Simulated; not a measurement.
All-electron atom: the astatine ion At78+ in [He] 2s2 2p3. Calculated with a radial shooting solver on a logarithmic mesh with Libxc functionals: scalar-relativistic Kohn-Sham, r2SCAN, spin-polarised, spherical densities, finite nucleus; open shells are filled with parallel spins first (spin-orbit coupling, left out, can overturn this in heavy ions); meta-GGA in the generalised Kohn-Sham scheme; Fermi nuclear charge, rms radius 5.5391 fm.

Normalised radial functions P(r) = r R(r), r in bohr:

```
   r/bohr * 1s down, o 2s down, + 2p up (the largest magnitude, 7.13, reaches the edge; | marks zero, & curves that meet)
0.0007122                             +  o   *
0.0009424                             +   o    *
 0.001257                             +   o      *
 0.001663                             +    o       *
   0.0022                             +     o         *
 0.002911                             |+     o           *
 0.003852                             |+      o            *
 0.005097                             | +     o               *
 0.006744                             | +      o                *
 0.008923                             |   +   o                  *
  0.01181                             |    +o                   *
  0.01562                             |  o    +               *
  0.02083                           o |         +        *
  0.02757                      o      |            +*
  0.03648                 o           |       *      +
  0.04826             o               |   *          +
  0.06386              o              |*            +
  0.08449                  o          *         +
   0.1118                       o     *    +
   0.1479                           o * +
   0.1957                             &
```

1s down: eigenvalue -104961 eV, 0 radial nodes, <r> = 0.0152 bohr, 90 % of the charge inside 0.0280 bohr. 2s down: eigenvalue -25431 eV, 1 radial node at r = 0.0189 bohr, <r> = 0.0627 bohr, 90 % of the charge inside 0.0973 bohr. 2p up: eigenvalue -23086 eV, 0 radial nodes, <r> = 0.0567 bohr, 90 % of the charge inside 0.0921 bohr.

Run time: the run behind this took 0.05 s (wall time) on one thread (processor not recorded).
